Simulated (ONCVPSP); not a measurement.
**Pseudopotential generation for Mo: ONCV, PBEsol, scalar-relativistic.**

| Item | Value |
| --- | --- |
| Element | molybdenum |
| Generator | ONCVPSP 4.0.1 |
| Type | optimised norm-conserving Vanderbilt (ONCV) |
| Functional | PBEsol |
| Relativity | scalar-relativistic |
| Frozen core | [Kr] |
| Valence charge | 6 |
| Reference configuration | 4d5 5s1 |
| Partial waves | 5s: rc 2.60 bohr, ncon 4, nbas 8, qcut 2.8 1/bohr, 2 projectors, debl 1.4 Ha; p scattering state at 0.03 Ha: rc 2.25 bohr, ncon 3, nbas 8, qcut 3.2 1/bohr, local; 4d: rc 2.30 bohr, ncon 4, nbas 8, qcut 6.4 1/bohr, 2 projectors, debl 0.7 Ha |
| Local potential | the p channel |
| Core correction | Teter function, fcfact 5.75, rcfact 1.45 |

All-electron outer shells of the reference configuration (PBEsol, scalar-relativistic, ld1.x):

```tsv
shell	level (eV)	outermost node (bohr)	outermost maximum (bohr)
4p	-38.46	0.52	1.06
5s	-4.12	1.34	2.93
4d	-3.77	0.53	1.38
```

(1) Does the generator finish with these settings?

Results:

(1) No. ONCVPSP 4.0.1 stopped with "ERROR pspot: first pseudo wave function has node, program will stop": the optimised pseudo-wave of the first projector has a node, so the radial equation cannot be inverted for a potential. It happened in the s channel.

The ONCVPSP run behind this lasted 0.65 s of wall time on one thread (processor not recorded).
